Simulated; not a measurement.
The same ligand exchange along the group B, Al, Ga.

Program: an electronic-structure code. Geometries: PBE0-D4/def2-TZVP. ΔE: electronic, gas phase. CCSD(T)/CBS is the MP2 limit (def2-TZVPP, def2-QZVPP) plus CCSD(T) − MP2 in def2-TZVPP, frozen cores. This one scheme is used for every species. DFT in def2-TZVPP. For Br, Ga outer-core shells are correlated without core-valence functions, which leaves a few kJ/mol of doubt a bond. Scalar relativity is left out up to krypton. One conformer a species, not always the lowest.

| reaction | CCSD(T)/CBS(def2) (kcal/mol) |
| --- | --- |
| `CB(S)Br` + NH₃ → `CB(N)S` + HBr | -5.8 |
| `[CH3][Al]([SH])[Br]` + NH₃ → `[CH3][Al]([NH2])[SH]` + HBr | ? |
| `[CH3][Ga]([SH])[Br]` + NH₃ → `[CH3][Ga]([NH2])[SH]` + HBr | 23.2 |

Fill in the missing values. (Estimate.)

The calculation gave: `[CH3][Al]([SH])[Br]` + NH₃ → `[CH3][Al]([NH2])[SH]` + HBr: +19.0 kcal/mol.

Largest T1 diagnostic: 0.012, for `[CH3][Ga]([NH2])[SH]`.

Wall-clock times of runs on species here: PBE0-D4/def2-TZVP vibrational analysis (8 runs), 3.5 s to 3.5 min each. They ran on 2 to 4 threads of AMD EPYC 7R13 or Intel Xeon Platinum 8375C (where recorded), plus one NVIDIA H100 GPU for 2 of the runs. Some shared hosts and GPUs; development build.
